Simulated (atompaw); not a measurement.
# Building the PAW (atompaw) potential for arsenic (PBEsol, non-relativistic).

atompaw 4.2.0.5 input, output lines left out:

```
As 33
GGA-PBESOL loggrid 1500 logderivrange -3 5 201
4 4 3 0 0 0
4 1 3
0 0 0
c
c
c
v
c
c
v
c
2
1.95 1.40 1.35 1.60
y
0.55
n
y
3.8
n
y
0.25
n
custom polynom vanderbiltortho sinc
bessel
1.95
1.75
1.95
1.95
1.65
```

Task: Estimate the cutoffs (Ry, on a coarse ladder) from which the occupation-weighted sum of valence levels, in a spherical-Bessel basis at the reference potential, stays within 10 and 1 mRy of its value at 400 Ry.

Result: 12 Ry and 18 Ry.

Task: What does a ghost test show?

Result: No extra level below or beside the all-electron valence levels (s, p, d, f tested).

Task: Is the overlap operator S = 1 + Σ q|β⟩⟨β| positive definite (Bessel basis up to 400 Ry)?

Result: Yes: its lowest eigenvalue is 0.41 (p channel).

Task: Which valence shell sets the plane-wave cutoff?

Result: 4s: its level needs 15 Ry to come within 1 mRy, against 8 Ry for 4p.

The atompaw run behind this took 0.49 s on one thread (processor not recorded).
